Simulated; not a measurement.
`[CH3][In]([NH2])[GeH3]` + H₂Te → `[CH3][In]([NH2])[TeH]` + GeH₄ at 700 K and 1 bar (cleavage of the In–Ge bond).

Isolated molecules relaxed with PBE0-D4/def2-TZVP; ΔE leaves out vibrations. CCSD(T)/CBS is the MP2 limit (def2-TZVPP, def2-QZVPP) plus CCSD(T) − MP2 in def2-TZVPP, frozen cores. Elements past krypton have def2 core potentials. For Ge, In, Te outer-core shells are correlated without core-valence functions, which leaves a few kJ/mol of doubt a bond. Scalar relativity is left out up to krypton. Each species was taken in one conformer, which may not be the lowest.

| species | CCSD(T)/CBS energy (Eh) | H − E (kJ/mol) | S (J/(mol·K)) |
| --- | --- | --- | --- |
| `[CH3][In]([NH2])[GeH3]` | -2363.51063 | 314.5 | 569.7 |
| H₂Te | -268.91024 | 57.2 | 261.6 |
| `[CH3][In]([NH2])[TeH]` | -553.95599 | 261.0 | 530.7 |
| GeH₄ | -2078.49493 | 112.9 | 267.3 |

H − E and S are ideal-gas, rigid-rotor, harmonic terms from PBE0-D4/def2-TZVP, for one conformer and one mirror image of each species. 1 Eh = 2625.50 kJ/mol, R = 8.31446 J/(mol·K).

Task: By hand: ΔE, ΔH, ΔS and ΔG.

Result: ΔE = (-553.95599) + (-2078.49493) − (-2363.51063) − (-268.91024) = -0.03005 Eh = -78.9 kJ/mol. Δ(H − E) = 261.0 + 112.9 − 314.5 − 57.2 = 2.2, so ΔH = -76.7 kJ/mol. ΔS = 530.7 + 267.3 − 569.7 − 261.6 = -33.3 J/(mol·K). ΔG = -76.7 − 700 × (-33.3)/1000 = -53.4 kJ/mol.

Task: By hand: the equilibrium constant, and the temperature at which ΔG would vanish if ΔH and ΔS stayed fixed.

Result: log₁₀ K = −ΔG/(RT ln 10) = 4.0. ΔG = 0 at ΔH/ΔS = 2303 K.

ΔH outweighs TΔS. A doubt of 5 kJ/mol in ΔE shifts log₁₀ K by 0.4 here. Other conformers and mirror images would add mixing entropy, several J/(mol·K) or more a flexible species. Modes under 60 cm⁻¹, often nearly free rotors, make the harmonic entropy too high. These are equilibria of isolated gas molecules and say nothing of rates. Largest T1 diagnostic: 0.013 (customary marks: 0.02 for closed shells, 0.045 for open ones).

Wall times of runs on species here (3 to 12 atoms): PBE0-D4/def2-TZVPP single point (4 runs), 0.25 to 9 s each on 2 threads, plus one NVIDIA H100 GPU for one of the runs; MP2/def2-QZVPP single point (2 runs), 5.5 to 13 s each on one NVIDIA H100 GPU, with 2 threads; CCSD(T)/def2-QZVPP single point (2 runs), 3 to 33 s each on 2 threads; PBE0-D4/def2-TZVP vibrational analysis (4 runs), 1.5 s to 2.3 min each on 2 threads, plus one NVIDIA H100 GPU for 2 of the runs. The processor was AMD EPYC 7R13 (where recorded). Some hosts and some GPUs were shared with other jobs. The program was a development build.
